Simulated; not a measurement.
```yaml
crystal:
  periodic: [false, false, false]
  atoms:
    - {symbol: Ag, position_ang: [-0.009728, 0.008243, -1.539608]}
    - {symbol: C, position_ang: [0.006174, -0.005308, 2.763388]}
    - {symbol: O, position_ang: [0.019247, -0.016880, 5.269948]}
    - {symbol: Cl, position_ang: [-0.015694, 0.013967, -6.493728]}
basis:
  gaussian: {orbitals: STO-3G}
hamiltonian: {xc: {name: wB97X}}
output: {forces: true}
```

```sh
$ dft run in.yaml --threads 4 --pin off --events-out ev --progress --plain --max-ram 3916MiB
```

It prints (some lines left out):

```
Functional definition: wB97X
551 factors; integrals over basis functions are off by at most 1.1e-4 eV
121 factors; integrals over basis functions are off by at most 1.5e-5 eV
mean field evaluation 1: about -155458.9067 eV, gradient 4.5e1 eV
mean field evaluation 2: about -154783.2190 eV, gradient 7.0e1 eV
mean field evaluation 4: about -154949.1103 eV, gradient 1.0e2 eV
mean field evaluation 8: about -155500.7041 eV, gradient 2.6e0 eV
mean field evaluation 16: about -155506.9219 eV, gradient 1.7e0 eV
mean field evaluation 32: about -155506.9327 eV, gradient 7.6e-6 eV
mean field evaluation 64: about -155506.9327 eV, gradient 5.4e-5 eV
mean field evaluation 96: about -155506.9327 eV, gradient 8.7e-6 eV
mean field evaluation 128: about -155506.9327 eV, gradient 2.7e-8 eV
mean field evaluation 160: about -155505.2051 eV, gradient 1.4e1 eV
mean field evaluation 192: about -155506.9292 eV, gradient 1.5e-2 eV
mean field -155506.93272590 eV, -5714.7743712920 hartree, gradient 2.4e-8 eV, S^2 0.000000; 6 other end points of the search recorded, 0 dependent functions left out
reference -155506.93270340 eV, -5714.7743704652 hartree; 39, 39 occupied and 7, 7 virtual orbitals, 551 factors
Total energy: -155506.93270340 eV, -5714.7743704652 hartree
Atom 0 at    -0.009728     0.008243    -1.539608 Å, force    -0.000124     0.000187    -0.426168 eV/Å
Atom 1 at     0.006174    -0.005308     2.763388 Å, force     0.014744    -0.013080     2.751638 eV/Å
Atom 2 at     0.019247    -0.016880     5.269948 Å, force    -0.015347     0.013590    -2.927716 eV/Å
Atom 3 at    -0.015694     0.013967    -6.493728 Å, force     0.000727    -0.000697     0.602246 eV/Å
Dipole moment:     0.001565    -0.001595     2.192278 e Å
```

In this input the geometry is stretched to more than twice its size. Self-consistency was reached. The result belongs to that input, not to the species as meant.

Cost: the run behind this (4 atoms in its input) needed 79 s (wall time) on 4 threads of Arm Neoverse V1. The host was shared, and the program was a development build.
